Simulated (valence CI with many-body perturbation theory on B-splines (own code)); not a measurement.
## Questions on Es XLIX

Level of theory: configuration interaction combined with many-body perturbation theory (CI+MBPT): five valence electrons over a frozen Dirac-Fock core [Kr] 4d10, a basis of 7 s, 7 p, 7 d, 7 f, 4 g, 2 h functions for each j, with the one-electron correlation potential Σ1 (screened to all orders), the two-electron term Σ2, the three-electron term Σ3, Breit, model QED; selected single and double excitations, second order for the rest, scaled by the run's own slope (own B-spline code, finite nucleus).

No measured spectrum was set against this ion. As an estimate, large intervals hold to a few tenths of a per cent, small ones and those within an open d or f shell to about a per cent. Among the levels kept, up to 520 cm⁻¹ of a level comes from second order outside the variational space, and about a tenth of that is noise between levels of different J, which matters for small intervals. Only levels of the ground parity were solved; by the run's estimate the other parity begins above the list, which can be wrong where configurations are misplaced.

Levels are named by their leading jj configuration (3d3/2^4 stands for four electrons in 3d with j = 3/2), which in mixed levels can hold well under half, so a name can repeat and another be missing.

Rates and lifetimes use the calculated energies. Strong lines usually hold to 10 to 20 %, long lifetimes can be off by a factor of two.

(1) What is the ground level?

(2) What is the ionisation energy?

(3) Name the longest-lived excited levels whose lifetime is computed, and their main decay.

(4) How well does LS coupling describe the low levels?

Answers

(1) (4f5/2^5) J=5/2, composition 35 % 4f5 4G° + 20 % 4f5 2F° + 18 % 4f5 6H°, g = 0.741.

(2) 2546.3 eV; NIST lists 2490 ± 120 eV (theoretical).

(3) (4f5/2^3 4f7/2^2) J=21/2 at 369260 cm⁻¹ lives 12.5 s, mostly by M1 to (4f5/2^3 4f7/2^2) J=19/2. The lifetime of (4f5/2^4 4f7/2) J=15/2 is too uncertain to give, and may be longer.

(4) Among the lowest 20 levels the leading LS term, summed over configurations, holds 30 % on average. For single configurations the figures are 30 % in LS and 90 % in jj coupling. Terms mix most in the J = 9/2 level at 236280 cm⁻¹, where the leading one holds 17 %.

Timing: the run behind this took 7.5 min of wall time on one thread of Intel Xeon at 2.3 GHz. The host was shared with other jobs.
